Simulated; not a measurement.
Reaction (formal exchange of groups at a B–C bond): `CB(Br)C=S` + SiH₄ → `CB([SiH3])Br` + `C=S`

Program: an electronic-structure code. Geometries: PBE0-D4/def2-TZVP. ΔE: electronic, gas phase. CCSD(T)/CBS is the MP2 limit (def2-TZVPP, def2-QZVPP) plus CCSD(T) − MP2 in def2-TZVPP, frozen cores. This one scheme is used for every species. Functionals use def2-TZVPP. B3LYP here is the variant with VWN-RPA as its local correlation; programs differ in this. HSE06 is defined as in plane-wave codes. For Br outer-core shells are correlated without core-valence functions, which leaves a few kJ/mol of doubt a bond. Scalar relativity is left out up to krypton. Each species was taken in one conformer, which may not be the lowest.

`CB(Br)C=S`:

Cartesian coordinates in Å:
```
C -1.066 -0.125 -0.675
B 0.131 -0.398 0.268
Br 0.436 -2.157 0.995
C 1.179 0.652 0.722
S 2.094 1.302 -0.441
H -1.930 0.137 -0.049
H -1.358 -0.996 -1.264
H -0.874 0.725 -1.332
H 1.387 0.862 1.774
```

SiH₄:

```xyz
5

Si    0.000    0.000    0.000
H     0.176   -1.384   -0.509
H     0.404    0.968   -1.051
H     0.846    0.196    1.205
H    -1.425    0.220    0.355
```

`CB([SiH3])Br`:

```xyz
10

C     1.113   -0.918    0.688
B     0.414    0.399    0.262
Si   -1.283    0.527   -0.829
Br    1.166    2.082    0.809
H     1.109   -1.656   -0.119
H     0.495   -1.362    1.483
H     2.124   -0.799    1.079
H    -2.273    1.413   -0.159
H    -1.912   -0.804   -1.057
H    -0.952    1.117   -2.156
```

`C=S`:

```xyz
4

C     0.085    0.038    0.057
S    -1.161   -0.520   -0.775
H     1.071    0.169   -0.390
H     0.005    0.313    1.109
```

```
             level  ΔE (kJ/mol)
           BLYP-D4         43.0
          B3LYP-D4         41.6
          HSE06-D4         36.0
           ωB97M-V         40.0
             BHLYP         39.6
RPA@PBE/def2-TZVPP         35.6
       HF/def2-SVP         44.0
     MP2/CBS(def2)         45.0
```

Problem. What does CCSD(T)/CBS give? (Best estimate.)

Solution. The calculation gave: +36.5 kJ/mol. The listed levels differ from it by 6.5, 5.1, -0.5, 3.5, 3.1, -0.9, 7.5, 8.5 kJ/mol.

Largest T1 diagnostic among the species: 0.016.

Leaving LDA and LC-ωPBE aside and taking each functional with its dispersion term where it has one, the values, not all of them listed here, spread over 7.1 kJ/mol, from ωB97X-V to BLYP-D4. LDA lies +7.0 kJ/mol from PBE without D4. The D4 term adds +3.2 kJ/mol with B3LYP and +1.7 kJ/mol with PBE0; it sums over pairs of atoms, weighted by their polarisabilities, and B3LYP, whose exchange is more repulsive, gets the larger term.

CCSD(T)/CBS has its own doubt, a few kJ/mol and more with outer-core shells, so smaller differences from it don't rank the levels.

Wall-clock times of runs on species here (4 to 10 atoms): BLYP-D4/def2-TZVPP single point (4 runs), 0.5 to 2.5 s each on 2 to 4 threads; LC-wPBE/def2-TZVPP single point (3 runs), 0.75 to 3.3 s each on 2 to 4 threads; wB97X-V/def2-TZVPP single point (4 runs), 1.9 to 10 s each on 2 to 4 threads; wB97M-V/def2-TZVPP single point (4 runs), 2.2 to 16 s each on 2 to 4 threads; MP2/def2-QZVPP single point (2 runs), 7 to 31 s each on 4 threads; PBE0-D4/def2-TZVP vibrational analysis (4 runs), 9 s to 3 min each on 2 to 4 threads. They ran on AMD EPYC 9R45 or Arm Neoverse V1 (where recorded). Some hosts were shared, so the times are rough. The program was a development build.
